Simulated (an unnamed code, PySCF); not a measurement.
Constitutional and geometric isomers with formula C2H7BO. Gas-phase values, no solvent. One relaxed conformer stands for each flexible species; it need not be the lowest. Strings in code marks are SMILES.

Quantity: vertical ionisation energy (energy after one electron is removed minus that of the parent at the parent's geometry), in eV.

Level 1: frozen-core CCSD(T)/cc-pVTZ // PBE0-D4/def2-TZVP (unnamed code)
Level 2: minus the HOMO energy of B3LYP/6-31G* // PBE0-D4/def2-TZVP (PySCF)
Level 3: minus the HOMO energy of PBE0-D4/def2-TZVP (PySCF)
Level 4: minus the HOMO energy of SVWN5/6-31G* // PBE0-D4/def2-TZVP (PySCF)

```csv
species,level 2,level 3,level 4
"`CBCO` (C–B–C–O torsion -179°, B–C–O–H torsion -1°)",7.03,7.79,5.62
`BCOC`,6.92,7.53,5.64
"`CCBO` (C–C–B–O torsion 0°, C–B–O–H torsion 0°)",7.86,8.34,6.62
```

Q: What does level 1 give for each, and how far do the other levels lie from it on average?

A: 
- `CBCO` (C–B–C–O torsion -179°, B–C–O–H torsion -1°): 10.56
- `BCOC`: 10.03
- `CCBO` (C–C–B–O torsion 0°, C–B–O–H torsion 0°): 10.98
Mean absolute difference from level 1, which has limits of its own, over these rows (drawn at random from the members that have all these levels): level 2 3.25 eV, level 3 2.64 eV, level 4 4.56 eV.
